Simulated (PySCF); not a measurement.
CCl₃, SMILES Cl[C-](Cl)Cl, charge -1. Heavy atoms are numbered as in [C-:1]([Cl:2])([Cl:3])[Cl:4].

The structure is a stationary point at r2SCAN-D4/def2-SVPD.

Level of theory: r2SCAN/def2-TZVPD in PySCF.

ESP charges are fitted to the potential on shells at 1.4 to 2.0 van der Waals radii. Atomic charges (e), one atom of each kind:

| atom | ESP fit | meta-Löwdin | IAO |
|---|---|---|---|
| C1 | -0.24 | -0.23 | ? |
| Cl2 | -0.26 | -0.26 | ? |

**Question.** Some entries are withheld; supply them. (An estimate is asked for; the answer gives what the named calculation found.)

**Answer.** 
- C1, IAO: -0.29
- Cl2, IAO: -0.24
